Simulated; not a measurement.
Sc19+, configuration [He].

Calculated with a radial shooting solver on a logarithmic mesh with Libxc functionals: non-relativistic Kohn-Sham, r2SCAN, spin-unpolarised, spherical densities, point nucleus; meta-GGA in the generalised Kohn-Sham scheme.

Energy parts (eV):
part                      energy
total                 -11647.436
kinetic                11646.236
electron-nucleus      -23643.316
Hartree                  701.991
exchange-correlation    -352.346

Orbitals (lengths in bohr, moments of r in powers of bohr; <r^-3> diverges for s and p1/2; r(90%) holds 90 % of the orbital's charge):
| orbital | occ. | eigenvalue (eV) | r(90%) | <r^-3> | <r^2> | <r^4> |
|---|---|---|---|---|---|---|
| 1s | 2 | -5532.161 | 0.129 | - | 0.007079 | 0.0001264 |
| 2p | 0 | -1227.596 | 0.408 | 340.7 | 0.07689 | 0.01144 |

The highest occupied level is 1s at -5532.2 eV. The electron density at the nucleus is 5717 e/bohr^3. For comparison, the ionisation energy in NIST's Atomic Spectra Database is 5674.9 eV (theoretical). In exact Kohn-Sham theory the highest level is minus the ionisation energy, but local and semilocal functionals leave it too shallow, through self-interaction and a potential that decays too fast; potentials with the right tail come closer. Summed over all electrons, <r^2> = 0.01416 bohr^2, which gives a Langevin (diamagnetic) susceptibility term of -0.0112 x 10^-6 cm^3/mol. The density falls to 0.001 e/bohr^3 at r = 0.38 bohr. Virial ratio -V/T = 2.00010.

Timing: the run behind this took 0.02 s of wall time on one thread (processor not recorded).
